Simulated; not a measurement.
**1,1-elimination**

Start structure (CH9NSi2, closed shell), relaxed at PBE0-D4/def2-TZVP:

```xyz
13
angstrom
Si -0.1286 -0.0047 1.1488
N -0.6207 1.2419 0.0680
C 0.1927 1.6685 -1.0507
H 1.1716 0.3903 1.7634
H -1.1725 -0.1055 2.2054
Si 0.1688 -2.1244 0.1679
H -1.6101 1.3544 -0.0868
H 1.2466 1.6584 -0.7599
H 0.0922 1.0344 -1.9417
H -0.0494 2.6957 -1.3370
H 0.6406 -3.1220 1.1697
H -1.1081 -2.6220 -0.4183
H 1.1770 -2.0652 -0.9287
```

The step: CH₉NSi₂ ([CH3][NH][SiH2][SiH3]) → Si₂H₄ ([SiH][SiH3]) + CH₅N ([CH3][NH2]) (still joined by a long Si–N bond); bonds formed: N2–H4; bonds broken: Si1–H4; bonds weakened to dative contacts: Si1–N2. Computed with an electronic-structure code (basis: def2-TZVPP and def2-QZVPP); correlated methods freeze the cores. Extrapolation: Hartree–Fock as exp(−7.88 √X), correlation as X^−2.97. Energies below are by CCSD(T) at an estimated basis limit (MP2 extrapolated from triple and quadruple zeta, plus CCSD(T) − MP2 in triple zeta).

(1) What are the electronic barrier and the energy of the step, from the start structure to the end structure? (To be estimated.)

No T1 diagnostic of these runs exceeds 0.015. The restricted Hartree–Fock reference is unstable towards an unrestricted one at one or more of these structures.

Answers

(1) The calculation gives: Barrier 2.940 eV; step energy 1.235 eV (uphill); reverse barrier, their difference, 1.704 eV. Barrier and step energy count from the start structure, the reverse barrier from the end structure.

The saddle point: One imaginary mode of 1568i cm⁻¹.
```
  pair  start (Å)  saddle (Å)  end (Å)
 N2–H4       2.61        1.39     1.02
Si1–N2       1.72        1.89     2.01
Si1–H4       1.49        1.61     2.50
```

Zero-point energy (harmonic, PBE0-D4): ZPE is 2.608 eV at the start and 2.541 eV at the saddle, so the barrier goes from 2.940 to 2.873 eV.

Losses and insertions of silylenes and their heavier kin drive the gas-phase chemistry of silicon and germanium vapour deposition.

Labels in which every atom is bracketed show which atoms are joined, not bond orders.

For scale, one of the runs: CCSD(T)/def2-TZVPP, 272 basis functions, launched by `dft run in.yaml --threads 4 --pin off --events-out ev --progress --plain --max-ram 9574MiB`. Hardware: 4 CPU threads of an Intel Xeon, shared host. Wall time 2.9 min; peak host memory 6.8 GiB.
